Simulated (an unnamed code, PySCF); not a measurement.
Energy difference 2 R1 → P1 + P2, each structure at its B3LYP-D3(BJ)/def2-TZVP stationary point, reached from a drawn start (curvature not checked).
P1, I4Se (SMILES I[Se](I)(I)I), here a regular tetrahedron rather than the seesaw shape of SeF4 (charge 0, multiplicity 1, Z-matrix in Å and degrees):
```
Se
I 1 2.6825
I 1 2.6825 2 109.46
I 1 2.6829 2 109.45 3 -119.96
I 1 2.6829 2 109.46 3 119.96
```
R1, I3Se (SMILES I[Se](I)I) (charge 0, multiplicity 2):
```xyz
4

Se    -0.0018    -0.0014    -0.4668
I      2.5649    -0.0111     0.1479
I     -1.2720     2.2288     0.1524
I     -1.2910    -2.2163     0.1666
```
P2: I2Se (SMILES I[Se]I), charge 0, multiplicity 1.

P less R. No zero-point or thermal terms; singlets are restricted closed shells; open shells are unrestricted; no spin–orbit coupling.

Correlated levels freeze the cores. In cc and def2 sets filled d and f shells under p-block atoms count as core. CBS: X⁻³ extrapolation of the correlation energy, Hartree–Fock from the larger set.

The values were computed with the unnamed code; PySCF for the D3/D4 terms. All values are computed, each at the level named. Elements past Kr take the def2 small-core potentials, without spin–orbit coupling.

PBE/def2-TZVPP gives -15.7 kJ/mol for the reaction energy.

Predict the shift from PBE, with its sign, for: PBE-D3(BJ)/def2-TZVPP, r2SCAN/def2-TZVPP, B3LYP/def2-TZVPP, wB97M-V/def2-TZVPP, B2PLYP/def2-TZVPP, MP2/CBS(def2-TZVPP, def2-QZVPP), MP2/CBS(def2-TZVPP, def2-QZVPP) + ΔCCSD(T)/def2-TZVPP.

PBE-D3(BJ)/def2-TZVPP -4.1; r2SCAN/def2-TZVPP 3.4; B3LYP/def2-TZVPP 1.8; wB97M-V/def2-TZVPP -1.1; B2PLYP/def2-TZVPP -19.4; MP2/CBS(def2-TZVPP, def2-QZVPP) -123.7; MP2/CBS(def2-TZVPP, def2-QZVPP) + ΔCCSD(T)/def2-TZVPP -42.4 kJ/mol. 2 of 7 lie above PBE; the widest gap is to MP2/CBS(def2-TZVPP, def2-QZVPP).

Doubts at one or more of the structures used: a spin-contaminated determinant (MP2/CBS(def2-TZVPP, def2-QZVPP), MP2/CBS(def2-TZVPP, def2-QZVPP) + ΔCCSD(T)/def2-TZVPP).
